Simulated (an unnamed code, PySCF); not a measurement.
Dissociation curve of ClLi, triplet (an excited spin state: the ground state is a singlet).

Computed with: UKS-B3LYP/6-31G* = unrestricted B3LYP/6-31G*, spherical d in PySCF 2.14.0; FCI = full CI/cc-pVDZ, frozen core (unnamed code).

Energies relative to the lowest point of each curve between 3.71 and 5.11 Å, where full CI is lowest, in kcal/mol:

```tsv
R / Å	UKS-B3LYP/6-31G*
1.64	62.4
1.90	22.3
2.01	14.3
2.10	10.0
2.41	3.1
2.47	2.5
2.62	1.6
3.33	0.4
4.03	0.1
5.11	0.0
6.63	0.1
7.81	0.1
```

Problem. What does FCI give at the same points?

Solution. 1.64: 67.6; 1.90: 24.0; 2.01: 15.2; 2.10: 10.4; 2.41: 2.6; 2.47: 1.9; 2.62: 1.0; 3.33: 0.2; 4.03: 0.1; 5.11: 0.0; 6.63: 0.1; 7.81: 0.2 (kcal/mol).
